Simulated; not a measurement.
The multiplicity was assumed; other spin states weren't computed.

B3LYP has the VWN-RPA correlation part, as in Gaussian. 

Cartesian coordinates (Å):
```xyz
57

Cr     0.0000     0.0000    -0.0009
N      1.9828    -0.0004    -0.0001
N      2.4000     2.3990     0.0003
C      2.7899     1.1285     0.0005
C      2.7894    -1.1296     0.0004
C      4.1901     0.7085     0.0015
C      4.1898    -0.7103     0.0014
C      5.3909     1.4333     0.0026
C      5.3903    -1.4355     0.0024
C      6.5906     0.7063     0.0036
C      6.5903    -0.7090     0.0036
H      5.3764     2.5329     0.0026
H      5.3753    -2.5351     0.0024
H      7.5516     1.2428     0.0045
H      7.5511    -1.2460     0.0045
N      0.0004     1.9828    -0.0005
N     -2.3990     2.4000    -0.0007
C     -1.1285     2.7899    -0.0005
C      1.1296     2.7894    -0.0002
C     -0.7085     4.1901    -0.0004
C      0.7103     4.1898    -0.0003
C     -1.4333     5.3909    -0.0005
C      1.4355     5.3903    -0.0002
C     -0.7063     6.5906    -0.0005
C      0.7090     6.5903    -0.0004
H     -2.5329     5.3764    -0.0006
H      2.5351     5.3753    -0.0001
H     -1.2428     7.5516    -0.0005
H      1.2460     7.5511    -0.0004
N     -1.9828     0.0004    -0.0013
N     -2.4000    -2.3990    -0.0019
C     -2.7899    -1.1285    -0.0017
C     -2.7894     1.1296    -0.0010
C     -4.1901    -0.7085    -0.0016
C     -4.1898     0.7103    -0.0010
C     -5.3909    -1.4333    -0.0019
C     -5.3903     1.4356    -0.0006
C     -6.5906    -0.7063    -0.0014
C     -6.5903     0.7090    -0.0007
H     -5.3763    -2.5329    -0.0023
H     -5.3753     2.5351     0.0000
H     -7.5516    -1.2428    -0.0015
H     -7.5511     1.2460    -0.0003
N     -0.0004    -1.9828    -0.0011
N      2.3990    -2.4000     0.0001
C      1.1285    -2.7899    -0.0005
C     -1.1296    -2.7894    -0.0015
C      0.7085    -4.1901    -0.0005
C     -0.7103    -4.1898    -0.0012
C      1.4333    -5.3909     0.0002
C     -1.4355    -5.3903    -0.0011
C      0.7063    -6.5906     0.0003
C     -0.7090    -6.5903    -0.0003
H      2.5329    -5.3764     0.0008
H     -2.5351    -5.3753    -0.0016
H      1.2428    -7.5516     0.0009
H     -1.2460    -7.5511    -0.0002
```
Charge 0, spin multiplicity 5.

### Question
Give the highest occupied spin orbital, total energy, charge on the central atom (Mulliken) and dipole moment at the level the program with B3LYP-D3(BJ)/def2-SVP // PBE-D3(BJ)/def2-SVP.

### Answer

```
Item                                           Value
-------------------------------------  -------------
highest occupied spin orbital               -5.13 eV
total energy                           -2710.6112 Ha
charge on the central atom (Mulliken)         0.75 e
dipole moment                                 0.00 D
```
